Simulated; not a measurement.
Input:
A basis named .json is the Basis Set Exchange file of that set.

Input:
```yaml
crystal:
  periodic: [false, false, false]
  atoms:
    - {symbol: Si, position_ang: [-0.00000000, -0.00000000, -1.18991524]}
    - {symbol: C, position_ang: [0.00000000, 0.00000000, 0.65490404]}
    - {symbol: N, position_ang: [0.00000000, 0.00000000, 1.81848417]}
basis:
  gaussian:
    orbitals: aug-cc-pV_T+d_Z.json
total_charge: 1
magnetization: {spin_polarized: false}
correlation: {method: ccsd_t, electrons: outside_noble_gas}
```

### Question
Which total energy does the run end on?

### Answer
-381.36575 Eh (CCSD(T)/aug-cc-pV(T+d)Z). The basis has 147 functions.

This state (charge 1, singlet) is run at the relaxed geometry of the species with charge 0 and multiplicity 2.
